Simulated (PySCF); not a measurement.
A PySCF script (with the pyscf-properties extension) for the NMR shieldings of `C=[CH][GeH]1[CH2]C[CH2]1`, C₅H₁₀Ge, on a GFN2-xTB geometry:

```python
import basis_set_exchange as bse
import numpy as np
from pyscf import gto, dft
from pyscf.prop import nmr

atoms = """
C     3.185035   -0.038827    0.254278
C     1.993392    0.095235   -0.301530
Ge    0.298503   -0.135907    0.664730
C    -1.188738    1.184363    0.439718
C    -2.175966    0.022694    0.235525
C    -1.230637   -1.120846   -0.170370
H     4.103112    0.095741   -0.298268
H     3.290862   -0.291741    1.297552
H     1.915437    0.350291   -1.350695
H     0.603333   -0.521394    2.105043
H    -1.068147    1.762952   -0.475713
H    -1.461977    1.870179    1.237954
H    -2.957300    0.230644   -0.497114
H    -2.659338   -0.218194    1.182537
H    -1.121078   -1.173864   -1.253199
H    -1.534093   -2.102381    0.185625
"""
names = dict.fromkeys(["C", "Ge", "H"], "pcSseg-1")
basis = {el: gto.basis.parse(bse.get_basis(n, elements=[el], fmt="nwchem")) for el, n in names.items()}
mol = gto.M(atom=atoms, basis=basis, charge=0, verbose=0)
mf = dft.RKS(mol, xc="PBE0")
mf.grids.level = 2
mf.grids.alignment = dft.numint.BLKSIZE   # the property module wants whole blocks of grid points
mf.conv_tol = 1e-9
mf.kernel()

calc = nmr.RKS(mf)   # GIAO
C = mf.mo_coeff
Co = C[:, mf.mo_occ > 0]
resp = mf.gen_response(singlet=True, hermi=2)
def vind(x):   # induced exchange potential for any number of trial vectors
    d = np.einsum("pi,xij,qj->xpq", C, 2 * x.reshape(-1, C.shape[1], Co.shape[1]), Co, optimize=True)
    return np.einsum("xpq,pi,qj->xij", resp(d - d.transpose(0, 2, 1)), C, Co, optimize=True).ravel()
mo1, _ = nmr.rhf.solve_mo1(calc, with_cphf=vind)
sigma = calc.kernel(mo1)
for i, s in enumerate(sigma):   # ppm
    w = np.linalg.eigvalsh((s + s.T) / 2)
    print("%2d %-2s iso %8.1f  s11 %8.1f  s22 %8.1f  s33 %8.1f" % (i, mol.atom_pure_symbol(i), w.mean(), *w))
```

Question: What are the results?

Answer: 
```
 0 C  iso     47.0  s11    -73.9  s22     54.4  s33    160.4
 1 C  iso     40.3  s11    -74.7  s22     30.6  s33    165.1
 2 Ge iso   1357.5  s11   1308.2  s22   1343.9  s33   1420.4
 3 C  iso    162.3  s11    128.3  s22    170.4  s33    188.2
 4 C  iso    162.5  s11    142.7  s22    170.4  s33    174.4
 5 C  iso    162.3  s11    128.4  s22    170.5  s33    188.1
 6 H  iso     25.3  s11     22.2  s22     24.3  s33     29.5
 7 H  iso     25.6  s11     21.9  s22     24.2  s33     30.8
 8 H  iso     25.0  s11     22.4  s22     23.8  s33     28.7
 9 H  iso     26.5  s11     20.6  s22     22.6  s33     36.3
10 H  iso     29.7  s11     26.3  s22     27.8  s33     34.9
11 H  iso     29.9  s11     25.4  s22     26.7  s33     37.6
12 H  iso     29.6  s11     24.8  s22     26.7  s33     37.3
13 H  iso     29.5  s11     26.0  s22     27.6  s33     35.0
14 H  iso     29.7  s11     26.3  s22     27.8  s33     34.9
15 H  iso     29.9  s11     25.4  s22     26.7  s33     37.6
```

These numbers come from an equivalent density-fitted implementation of the same equations, which agrees with the script to about 0.01 ppm for H and up to a few tenths of a ppm for heavy atoms, so last digits may differ.

Relativistic effects, spin–orbit coupling among them, are left out; they matter for Ge and for the light atoms bonded to it.

Size and cost of the density-fitted run: 176 basis functions, 26 s wall time on 1 thread of an Arm Neoverse V1, shared host; peak memory 0.84 GiB.
